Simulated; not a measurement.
Results of a calculation; reference values are marked as such.
All-electron atom: Cf2+ in [Rn] 5f8 6f2 (not the ground configuration). Code: a radial shooting solver on a logarithmic mesh with Libxc functionals. Model: scalar-relativistic Kohn-Sham, B86b exchange with PBE correlation, spin-unpolarised, spherical densities, point nucleus.

Local quantities along the radius. ELF = 1/(1 + alpha^2) is the electron localisation function; alpha = (tau - tau_W)/tau_unif compares the Pauli kinetic energy density with that of the uniform gas; r v_xc is r times the local exchange-correlation potential (hartree bohr); -r V(r) is the screened charge that the Kohn-Sham potential presents (atomic units); s = |grad rho|/(2 (3 pi^2)^(1/3) rho^(4/3)) is the reduced gradient. tau is taken from the large components.

r (bohr)	ELF	alpha	r v_xc	-r V(r)	s
0.001368	0.999	0.02394	-0.2141	97.06	0.8366
0.0019	0.999	0.03107	-0.2523	96.66	0.7488
0.002637	0.998	0.04332	-0.2989	96.12	0.6966
0.003661	0.996	0.06634	-0.3521	95.39	0.6765
0.005082	0.987	0.1147	-0.4074	94.41	0.6872
0.007055	0.950	0.2288	-0.4577	93.11	0.7241
0.009793	0.789	0.5175	-0.4958	91.40	0.7597
0.01359	0.450	1.105	-0.5213	89.17	0.6915
0.01902	0.346	1.374	-0.5644	86.23	0.4280
0.02641	0.582	0.8466	-0.7110	82.65	0.2816
0.03666	0.747	0.5812	-0.8551	78.18	0.3619
0.05089	0.574	0.8610	-0.8984	72.71	0.4749
0.07065	0.352	1.357	-0.9156	66.21	0.3092
0.09807	0.631	0.7650	-1.160	58.87	0.2202
0.1361	0.619	0.7838	-1.237	50.69	0.4169
0.189	0.320	1.457	-1.162	41.98	0.2685
0.2623	0.679	0.6876	-1.490	33.42	0.2202
0.3642	0.558	0.8896	-1.414	25.48	0.5119
0.5056	0.343	1.385	-1.240	18.70	0.3274
0.7018	0.635	0.7588	-1.421	13.14	0.3647
0.9743	0.435	1.139	-1.291	8.792	0.5097
1.352	0.517	0.9674	-1.225	6.045	0.5687
1.877	0.485	1.030	-1.0000	4.451	1.056
2.606	0.038	5.012	-0.6692	3.533	1.940
3.618	0.011	9.541	-0.6160	3.094	0.5312
5.022	0.024	6.432	-0.7550	2.930	0.8769
6.972	0.011	9.481	-0.5856	2.616	2.285
9.679	0.001	32.83	-0.3739	2.376	6.998
13.44	0.000	340.7	-0.1648	2.165	34.58

On this mesh the ELF has minima near r = 0.019, 0.071, 0.19, 0.43, 0.97 bohr, which separate the shells, and maxima near 0.037 (0.75), 0.12 (0.70), 0.31 (0.71), 0.70 (0.63), 1.6 (0.56).

The calculation behind this took 0.28 s (wall time) on one thread of Arm Neoverse N1. The host was shared with other jobs, which can slow a run.
